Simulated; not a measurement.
Si, 14 electrons, occupied as [Ne] 3s2 3p2 (the NIST ground configuration). Method: scalar-relativistic Kohn-Sham, PBEsol, spin-polarised, spherical densities, finite nucleus; open shells are filled with parallel spins first; Fermi nuclear charge, rms radius 3.1224 fm; computed with a radial shooting solver on a logarithmic mesh with Libxc functionals.

Normalised radial functions P(r) = r R(r), r in bohr:

```
   r/bohr * 2s down, o 2p up (the largest magnitude, 1.37, reaches the edge; | marks zero, & curves that meet)
 0.003572                             o *
  0.00406                             o *
 0.004614                             o *
 0.005202                             o  *
 0.005913                             o  *
  0.00672                             o  *
 0.007638                             o   *
 0.008611                             o   *
 0.009787                             o    *
  0.01112                             o    *
  0.01264                             o     *
  0.01437                             o     *
   0.0162                             o      *
  0.01841                             |o      *
  0.02093                             |o      *
  0.02379                             |o       *
  0.02682                             |o        *
  0.03048                             |o        *
  0.03464                             | o        *
  0.03937                             | o         *
  0.04475                             |  o        *
  0.05045                             |  o        *
  0.05734                             |   o        *
  0.06518                             |    o      *
  0.07408                             |     o     *
  0.08352                             |      o   *
  0.09492                             |       o *
   0.1079                             |       * o
   0.1226                             |    *     o
   0.1394                             | *          o
   0.1571                            *|              o
   0.1786                        *    |                o
    0.203                    *        |                  o
   0.2307                *            |                    o
   0.2601            *                |                      o
   0.2956        *                    |                       o
    0.336     *                       |                        o
   0.3819   *                         |                         o
    0.434  *                          |                        o
   0.4894  *                          |                        o
   0.5562   *                         |                      o
   0.6321      *                      |                    o
   0.7184         *                   |                 o
     0.81            *                |               o
   0.9206                *            |            o
    1.046                   *         |         o
    1.189                      *      |      o
    1.352                         *   |    o
    1.524                          *  |  o
    1.732                            *| o
    1.969                            *|o
    2.237                             *o
    2.523                             &
    2.867                             &
    3.259                             &
    3.704                             &
    4.209                             &
    4.746                             &
    5.394                             &
    6.131                             &
    6.968                             &
    7.856                             &
    8.929                             &
    10.15                             &
```

2s down: eigenvalue -138.78 eV, 1 radial node at r = 0.152 bohr, <r> = 0.569 bohr, 90 % of the charge inside 0.896 bohr. 2p up: eigenvalue -95.270 eV, 0 radial nodes, <r> = 0.538 bohr, 90 % of the charge inside 0.905 bohr.

Run time: the calculation behind this took 0.17 s of wall time on one thread (processor not recorded).
